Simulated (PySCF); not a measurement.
Correlation energy of At (astatine, neutral)

[Xe] 4f14 5d10 6s1 6p6, 2S determinant (an excited configuration). All numbers are calculated (PySCF 2.14, scalar relativity by spin-free X2C-1e, in aug-cc-pwCVTZ-DK3 (11s10p8d5f1g, 125 functions)). Frozen: [Kr] 4d10 4f14; 25 electrons correlated.

MP2 pair energies summed by pair of shells (mhartree):

| pair | energy | share (%) |
| --- | --- | --- |
| 5d-5d | -286.65 | 33.5 |
| 5d-6p | -174.63 | 20.4 |
| 6p-6p | -148.58 | 17.3 |
| 5p-5d | -108.15 | 12.6 |
| 5p-5p | -30.59 | 3.6 |
| 5d-6s | -27.51 | 3.2 |
| 5s-5d | -20.93 | 2.4 |
| 6s-6p | -18.54 | 2.2 |
| 5p-6p | -16.21 | 1.9 |
| 5s-5p | -14.33 | 1.7 |
| 5p-6s | -5.33 | 0.6 |
| 5s-5s | -2.69 | 0.3 |
| 5s-6p | -1.80 | 0.2 |
| 5s-6s | -0.63 | 0.1 |

Total MP2 correlation energy: -856.56 mhartree.

Same-spin part -286.09 and opposite-spin part -570.47 mhartree; SCS-MP2 scales them by 1/3 and 6/5 to -779.93 mhartree.
